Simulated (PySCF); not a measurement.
A run with a changed setting

The sound run of [Sm(H2CO)2]2+ (singlet in the valence; each metal's 4f electrons, 6 of them, lie in its core potential, out of spins and levels) uses PySCF 2.14.0, RKS TPSS, Sm lcecp-0-SVP with ECP52, O def2-SVP, C def2-SVP, H def2-SVP; non-relativistic Hamiltonian with scalar-relativistic core potentials where named; density fitting; no spin-orbit coupling, grid (50, 194), threshold 1e-8 and 55 cycles at the relaxed geometry. This run, with dm0 from free metal ions and neutral atoms, differs:

```python
mol = gto.M(atom='''
Sm    -0.00000    -0.00000    -0.00000
O     -0.00000     0.00000     2.43427
C     -0.00000     0.00000     3.67199
H      0.95516     0.00000     4.23751
H     -0.95516     0.00000     4.23751
O      0.00000    -0.00000    -2.43427
C      0.00000    -0.00000    -3.67199
H      0.95516    -0.00000    -4.23751
H     -0.95516    -0.00000    -4.23751''',
    basis={'Sm': 'lcecp-0-SVP', 'O': 'def2-SVP', 'C': 'def2-SVP', 'H': 'def2-SVP'},
    ecp={'Sm': 'lcecp-0-SVP'},
    charge=6, spin=0)
mf = dft.RKS(mol, xc='TPSS')
mf.grids.atom_grid = (50, 194)  # f atoms: unpruned, at least (60, 302)
mf = mf.density_fit()  # fitting sets: Sm AutoAux, O def2-universal-JKFIT, C def2-universal-JKFIT, H def2-universal-JKFIT
mf.conv_tol = 1e-08; mf.max_cycle = 100
mf.kernel(dm0)
mf.nuc_grad_method().kernel()
```

**Question.** What was changed, and how did it end?

**Answer.** The charge was changed. It converged in 11 cycles, largest force component 12.33 eV/Å. The cycle limit differs too. These settings are unsound on purpose: the numbers aren't the compound's.
```
init E= -236.759691191728
cycle= 1 E= -249.08226273171  delta_E= -12.3  |g|= 4.13  |ddm|= 3.59
cycle= 2 E= -229.593939467754  delta_E= 19.5  |g|= 6.24  |ddm|= 8.51
cycle= 3 E= -251.658158775845  delta_E= -22.1  |g|= 2.15  |ddm|= 8.37
cycle= 4 E= -253.084758884492  delta_E= -1.43  |g|= 0.538  |ddm|= 2.04
cycle= 5 E= -253.152367666302  delta_E= -0.0676  |g|= 0.122  |ddm|= 0.529
...
cycle= 9 E= -253.157243003187  delta_E= -2.83e-05  |g|= 0.00025  |ddm|= 0.00603
cycle= 10 E= -253.157243017551  delta_E= -1.44e-08  |g|= 4.86e-05  |ddm|= 0.000148
cycle= 11 E= -253.157243018141  delta_E= -5.89e-10  |g|= 8.8e-06  |ddm|= 3.71e-05
Extra cycle  E= -253.157243017696  delta_E= 4.45e-10  |g|= 4.64e-05  |ddm|= 2.88e-05
converged SCF energy = -253.157243017696
```

Run from Python with OMP_NUM_THREADS=2; the lines above give its settings.
It took 7.8 s on 2 threads of Arm Neoverse V1, with other jobs on the host.

No frequency check is given that shows the relaxed geometry to be a minimum. An lcecp potential fixes the number of 4f electrons, so in runs with it no electron can move into or out of that shell.
